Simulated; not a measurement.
CH6AlFSSi, SMILES `F[CH](S)[AlH][SiH3]`. Charge 0, multiplicity 1.

```xyz
11

F     1.885    0.971   -1.355
C     0.524    1.074   -1.409
S    -0.253   -0.442   -2.143
Al   -0.762    0.745    0.052
Si   -0.082   -0.846    1.783
H     0.251    1.856   -2.125
H     0.300   -1.311   -1.274
H    -2.107    1.580   -0.023
H     0.513   -0.164    2.968
H    -1.218   -1.677    2.274
H     0.951   -1.786    1.253
```

List the harmonic frequencies (cm⁻¹, unscaled) at PBE0-D4/def2-TZVP. (An estimate is asked.)

The program gave: 66, 78, 88, 171, 272, 315, 370, 378, 422, 473, 495, 547, 639, 670, 844, 867, 935, 939, 1104, 1125, 1330, 1925, 2184, 2201, 2207, 2668, 3076.

Is this a minimum?

Yes, all 27 modes are real.

Give the ideal-gas thermochemistry at 298.15 K and 1 bar (rigid rotor, harmonic oscillator; point group C1, symmetry number 1).

Zero-point energy 157.8 kJ/mol; H(298) − E = 183.4 kJ/mol; entropy 387.1 J/(mol·K), of which translation 169.0, rotation 119.2, vibration 98.9; G(298) − E = 68.0 kJ/mol. Modes under 100 cm⁻¹ are hindered rotations or soft bends, so the harmonic entropy is rough.

And at 400, 500, 600, 800 and 1000 K?


| T (K) | H − E (kJ/mol) | S (J/mol/K) | G − E (kJ/mol) |
| --- | --- | --- | --- |
| 400 | 198.2 | 429.4 | 26.4 |
| 500 | 214.5 | 465.8 | -18.4 |
| 600 | 232.2 | 498.1 | -66.6 |
| 800 | 271.0 | 553.7 | -172.0 |
| 1000 | 312.9 | 600.5 | -287.5 |

Wall-clock times of runs on this molecule (11 atoms): PBE0-D4/def2-TZVP relaxation, 42 s; PBE0-D4/def2-TZVP vibrational analysis, 2.8 min. They ran on 4 threads of Arm Neoverse V2. The hosts were shared, and the program was a development build.
